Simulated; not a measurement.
A set of 12 reactions (ligand exchange), with CCSD(T)/CBS values in kJ/mol:

| reaction | ΔE |
| --- | --- |
| `C[O][Al]([Cl])[Cl]` + HI → `[Cl][Al]([Cl])[I]` + CH₃OH | -16.5 |
| `[OH][SnH2][F]` + H₂Se → `[OH][SnH2][SeH]` + H–F | -24.8 |
| `[AlH2][Br]` + `CCCS` → `CCC[S][AlH2]` + HBr | 52.1 |
| `[SiH3][CH2][AlH][SiH2]Cl` + `SC1CO1` → `[SiH3]SC1CO1` + `[CH3][AlH][SiH2]Cl` | -49.9 |
| `C=[C]([SiH3])[InH2]` + HI → `[InH2][I]` + `C=C[SiH3]` | -166.4 |
| `BN=C=O` + `OC[AsH2]` → `B[AsH]CO` + `N=C=O` | 82.2 |
| `CBO` + `[SiH3]N[SiH3]` → `CBN([SiH3])[SiH3]` + H₂O | 23.5 |
| `C#C[TeH]` + `N[AsH2]` → `N[AsH][TeH]` + `C#C` | -91.8 |
| `C=N[SiH2]S` + NH₃ → `C=N[SiH2]N` + H₂S | 5.6 |
| `OB(F)[NH][AlH2]` + `C[Si](O)(F)F` → `C[Si](F)(F)[O][AlH2]` + `NB(O)F` | -62.2 |
| `OBN([SiH3])[SiH3]` + CH₃SH → `CSBO` + `[SiH3]N[SiH3]` | 39.8 |
| `O[SiH2]C#C[SiH3]` + `CN[SiH2]Cl` → `CN([SiH2]O)[SiH2]Cl` + `C#C[SiH3]` | -25.7 |

Calculated with an electronic-structure code (gas phase, PBE0-D4/def2-TZVP geometries, no zero-point term in ΔE). CCSD(T)/CBS adds triple-zeta CCSD(T) − MP2 to the extrapolated MP2 energy (def2 sets, frozen cores). This one scheme is used for every species. DFT in def2-TZVPP. B3LYP here is the variant with VWN-RPA as its local correlation; programs differ in this. def2 core potentials past Kr. For As, Br, I, In, Se, Sn, Te outer-core shells are correlated without core-valence functions, which leaves a few kJ/mol of doubt a bond. Scalar relativity is left out up to krypton. One conformer a species, not always the lowest. Close contacts that the SMILES don't draw, and that count in the energies: Cl···Al 2.50 Å in `[SiH3][CH2][AlH][SiH2]Cl`.

(1) Give the mean, mean absolute and largest difference (level minus CCSD(T)/CBS, kJ/mol) for: PBE-D4, r2SCAN-D4, PBE0-D4, ωB97M-V, B2PLYP, PBE, B3LYP, MP2/def2-TZVPP, SCS-MP2/def2-TZVPP, CCSD(T)/def2-TZVPP, HF/def2-QZVPP, MP2/def2-QZVPP, MP2/CBS(def2), CCSD/CBS(def2). (Estimate.)

The largest T1 diagnostic in the set is 0.018, for `N=C=O` (customary mark 0.02).

CCSD(T)/CBS is a level of theory with its own doubt, and the functionals carry their triple-zeta basis error, so these figures describe this set and don't rank the functionals.

## Answers

(1) The calculation gave: 
```tsv
level	mean	mean absolute	largest
PBE-D4	1.5	5.6	-9.2
r2SCAN-D4	2.1	4.7	10.2
PBE0-D4	0.1	3.6	-5.5
ωB97M-V	3.4	4.1	10.0
B2PLYP	3.3	6.2	13.5
PBE	2.7	6.5	15.6
B3LYP	4.2	9.6	20.3
MP2/def2-TZVPP	1.3	2.0	7.7
SCS-MP2/def2-TZVPP	3.4	4.4	10.9
CCSD(T)/def2-TZVPP	3.3	3.9	10.5
HF/def2-QZVPP	2.7	15.6	-28.0
MP2/def2-QZVPP	-0.5	1.4	-4.8
MP2/CBS(def2)	-2.0	2.6	-7.9
CCSD/CBS(def2)	0.1	2.3	-4.6
```

Wall-clock times of runs on species here (2 to 15 atoms): PBE-D4/def2-TZVPP single point (46 runs), 0.2 to 7 s each on 2 to 4 threads, plus one NVIDIA H100 GPU for 2 of the runs; B97M-V/def2-TZVPP single point (39 runs), 0.45 to 20 s each on 2 to 4 threads, plus one NVIDIA H100 GPU for one of the runs; MP2/def2-QZVPP single point (33 runs), 4.7 to 59 s each on 2 to 4 threads, plus one NVIDIA H100 GPU for 2 of the runs; PBE0-D4/def2-TZVP vibrational analysis (39 runs), 0.8 s to 5.8 min each on 2 to 4 threads, plus one NVIDIA H100 GPU for one of the runs. They ran on various AMD EPYC, Arm Neoverse and Intel Xeon processors (where recorded). Some hosts and some GPUs were shared, and the program was a development build.
